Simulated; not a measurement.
Reactions of `C[Si](O)(Br)O[SiH3]`.

Isolated molecules relaxed with PBE0-D4/def2-TZVP; ΔE leaves out vibrations. CBS: MP2 limit from def2 TZ/QZ plus the TZ coupled-cluster correction, frozen cores. This one scheme is used for every species. For Br, Ge outer-core shells are correlated without core-valence functions, which leaves a few kJ/mol of doubt a bond. Scalar relativity is left out up to krypton. One conformer a species, not always the lowest.

(1) Order these by ΔE at CCSD(T)/CBS, lowest first. (An estimate is asked.)
A. `C[Si](O)(Br)O[SiH3]` + NH₃ → `C[Si](N)(O)Br` + silanol
B. `C[Si](O)(Br)O[SiH3]` → `CBr` + `O[Si]O[SiH3]`
C. `C[Si](O)(Br)O[SiH3]` + H–F → `O[Si](F)(Br)O[SiH3]` + CH₄
D. `C[Si](O)(Br)O[SiH3]` + H₂ → `C[SiH](O)Br` + silanol
E. `C[Si](O)(Br)O[SiH3]` + `OBCO` → `OCBO[SiH3]` + `C[Si](O)(O)Br`
F. `C[Si](O)(Br)O[SiH3]` + `C=C(F)S` → `C=C(F)S[SiH3]` + `C[Si](O)(O)Br`
G. `C[Si](O)(Br)O[SiH3]` + `C=CN[SiH3]` → `C=CN(C)[SiH3]` + `O[SiH](Br)O[SiH3]`
H. `C[Si](O)(Br)O[SiH3]` + `B[CH2][GeH3]` → `B[CH]([SiH3])[GeH3]` + `C[Si](O)(O)Br`

Largest T1 diagnostic: 0.014, for `O[Si]O[SiH3]`.

Answers

(1) C (-135.9 kJ/mol), E (+30.7 kJ/mol), F (+45.9 kJ/mol), A (+68.4 kJ/mol), G (+79.5 kJ/mol), H (+92.8 kJ/mol), D (+120.9 kJ/mol), B (+321.6 kJ/mol).

Wall-clock times of runs on species here: PBE0-D4/def2-TZVP vibrational analysis (15 runs), 0.15 s to 3.8 min each. They ran on 2 to 4 threads of various AMD EPYC, Arm Neoverse and Intel Xeon processors (where recorded), plus one NVIDIA H100 GPU for 2 of the runs. Some shared hosts and GPUs; development build.
